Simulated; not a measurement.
Reaction (silylene formation by 1,1-elimination): `CO[SiH](C)Cl` → `COC` + `[SiH]Cl`

Program: an electronic-structure code. Geometries: PBE0-D4/def2-TZVP. ΔE: electronic, gas phase. CCSD(T)/CBS is the MP2 limit (def2-TZVPP, def2-QZVPP) plus CCSD(T) − MP2 in def2-TZVPP, frozen cores. This one scheme is used for every species. DFT in def2-TZVPP. Each species was taken in one conformer, which may not be the lowest.

CCSD(T)/CBS gives +394.9 kJ/mol.

(1) Another level gave +382.5 kJ/mol. Which?
A. SCS-MP2/def2-TZVPP
B. PBE-D4/def2-TZVPP
C. r2SCAN-D4/def2-TZVPP
D. CAM-B3LYP/def2-TZVPP

Largest T1 diagnostic among the species: 0.013.

Answers

(1) D. CAM-B3LYP 382.5, SCS-MP2/def2-TZVPP 395.5, r2SCAN-D4 408.3, PBE-D4 375.1 kJ/mol.

From r2SCAN to r2SCAN0 (25 % exact exchange), in def2-TZVPP and without D4, ΔE moves by +5.7 kJ/mol. The D4 term adds +18.4 kJ/mol with B3LYP and +10.2 kJ/mol with PBE0; it sums over pairs of atoms, weighted by their polarisabilities, and B3LYP, whose exchange is more repulsive, gets the larger term. At CCSD(T), def2-SVP lies −41.1 kJ/mol from the extrapolated value and def2-TZVPP −9.3 kJ/mol.

B3LYP here is the variant with VWN-RPA as its local correlation; programs differ in this.

CCSD(T)/CBS has its own doubt, a few kJ/mol and more with outer-core shells, so smaller differences from it don't rank the levels.

Wall-clock times of runs on species here (3 to 12 atoms): CCSD(T)/def2-SVP single point (3 runs), 0.55 to 1.9 s each; PBE0-D4/def2-TZVP vibrational analysis (3 runs), 11 to 77 s each. They ran on 2 to 4 threads of Arm Neoverse V1 (where recorded). Some hosts were shared, so the times are rough. The program was a development build.
